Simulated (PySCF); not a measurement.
In(Cl)2(OH)(NH3) (Cl2H4InNO), SMILES N.[OH][In]([Cl])[Cl] (of its parts, which are bonded in the computed structure), neutral, multiplicity 1.

Geometry optimised at B3LYP-D3(BJ)/def2-SVP. The structure was generated by enumeration; whether it is a known compound was not checked. The def2 effective core potentials stand for the cores of In; spin–orbit coupling is left out. The values are those of a single conformer.

The numbers are results of TDDFT-CAM-B3LYP/def2-SVPD (PySCF 2.14.0), not measurements.

Vertical excitations.  State labels are in the subgroup Cs.

```csv
state,symmetry,energy (eV),λ (nm),f,main pairs
S1,A",5.41,229,0.027,HOMO→LUMO 78 %
S2,A",5.73,216,0.064,"HOMO−1→LUMO 62 %, HOMO−3→LUMO 14 %, HOMO→LUMO 12 %"
S3,A",5.79,214,0.015,"HOMO−3→LUMO 75 %, HOMO−1→LUMO 15 %"
S4,A',5.82,213,0.088,HOMO−2→LUMO 86 %
S5,A',5.92,209,0.046,HOMO−4→LUMO 90 %
S6,A',6.78,183,0.138,HOMO−5→LUMO 84 %
S7,A",7.25,171,0.196,HOMO−6→LUMO 70 %
S8,A",7.45,166,0.000,"HOMO→LUMO+1 65 %, HOMO−1→LUMO+1 17 %"
S9,A",7.63,162,0.004,"HOMO−1→LUMO+1 63 %, HOMO→LUMO+1 19 %"
S10,A',7.66,162,0.001,HOMO−2→LUMO+1 84 %
T1,A",4.95,251,0,"HOMO→LUMO 55 %, HOMO−1→LUMO 30 %"
T2,A',5.16,240,0,HOMO−2→LUMO 81 %
T3,A",5.29,234,0,"HOMO−1→LUMO 57 %, HOMO→LUMO 31 %"
T4,A",5.45,227,0,HOMO−3→LUMO 86 %
```
Triplets are in the Tamm–Dancoff approximation, which puts them higher than full response would, so one can lie above its singlet here.
